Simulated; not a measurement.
Values are calculated unless marked as measured or tabulated.
All-electron atom: Fr in [Rn] 7s1 (the NIST ground configuration). Level of theory: non-relativistic Kohn-Sham, exchange-only PBE, spin-polarised, spherical densities, point nucleus; open shells are filled with parallel spins first (spin-orbit coupling, left out, can overturn this in heavy ions); relativity is left out, which matters for an element this heavy (a radial shooting solver on a logarithmic mesh with Libxc functionals).

Radial electron density D(r) = 4 pi r^2 rho(r):

r (bohr)  D(r) (e/bohr)   spin D(r)
0.002579          25.32    0.000185
0.003609          41.47    0.000297
0.005051          63.31    0.000435
0.007011          87.20    0.000547
0.009811          106.8    0.000528
0.01362           112.5    0.000257
0.01906           105.9   -0.000219
0.02667           107.7   -0.000367
0.03702           134.8    0.000386
0.05181           159.8     0.00115
0.07192           144.9    0.000168
0.1006            137.7   0.0000464
0.1408            152.7     0.00195
0.1955            111.9  -0.0000245
0.2736            100.6     0.00245
0.3828            100.9     0.00114
0.5314            47.08     0.00340
0.7436            31.42     0.00500
1.032             21.38    0.000913
1.445             8.634      0.0235
2.021             5.436    -0.00558
2.806             2.485      0.0188
3.927            0.6075       0.145
5.495            0.2352       0.203
7.628            0.1194       0.119
10.67           0.02802      0.0280
14.82          0.002309     0.00231

D(r) has 4 maxima, at r = 0.0130, 0.0535, 0.135, 0.331 bohr, and minima at 0.0224, 0.0900, 0.241 bohr, inside which lie 1.92, 11.45, 30.76 electrons.

The run behind this needed 0.23 s of wall time on one thread (processor not recorded).
